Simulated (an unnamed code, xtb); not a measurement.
One start relaxed at several levels (xtb for GFN2-xTB, else the unnamed code in def2-TZVP; correlated levels with the program's default frozen cores; the unnamed code runs restricted): [Ge(OH)3]+, start shape: T-shaped.

```xyz
7

Ge    -0.0088    -0.5012     0.2979
O      0.5438     0.6701     1.5307
H      0.7169     0.2919     2.4070
O     -0.5613    -1.6724    -0.9349
H     -0.7344    -1.2942    -1.8112
O     -0.1031     0.8142    -0.9095
H      0.1469     1.6916    -0.5801
```
Charge +1, spin multiplicity 1.

MP2 started from a stationary point reached with PBE0/def2-TZVP. Bonds are judged by distance (1.2 times the sum of covalent radii, 1.32 for bridging hydrogen, 1.5 where pieces are held stiffly; atoms across a flat four-ring of two O, N, S or halogen bridges, and doubly bridged s-block atoms, are not joined).

```json
[
 {"level": "GFN2-xTB", "first stationary point": "minimum", "lowering from it (kcal/mol)": "0.0", "final structure": "same bonds, trigonal planar", "point group": "C3h", "Ge–O bonds (Å)": "1.654", "O–H bonds (Å)": "0.970", "lowest mode (cm⁻¹)": "185", "rough cost (core-s, shared machine)": "-"},
 {"level": "PBE", "first stationary point": "minimum", "lowering from it (kcal/mol)": "0.0", "final structure": "same bonds, trigonal planar", "point group": "C3h", "Ge–O bonds (Å)": "1.721", "O–H bonds (Å)": "0.982", "lowest mode (cm⁻¹)": "187", "rough cost (core-s, shared machine)": "90"},
 {"level": "PBE0", "first stationary point": "minimum", "lowering from it (kcal/mol)": "0.0", "final structure": "same bonds, trigonal planar", "point group": "C3h", "Ge–O bonds (Å)": "1.694", "O–H bonds (Å)": "0.969", "lowest mode (cm⁻¹)": "212", "rough cost (core-s, shared machine)": "100"},
 {"level": "MP2", "first stationary point": "minimum", "lowering from it (kcal/mol)": "0.0", "final structure": "same bonds, trigonal planar", "point group": "C3h", "Ge–O bonds (Å)": "(withheld)", "O–H bonds (Å)": "(withheld)", "lowest mode (cm⁻¹)": "(withheld)", "rough cost (core-s, shared machine)": "400 (from a pre-relaxed start)"}
]
```

Estimate the withheld MP2 entries.


- MP2, Ge–O bonds (Å): 1.695
- MP2, O–H bonds (Å): 0.975
- MP2, lowest mode (cm⁻¹): 217
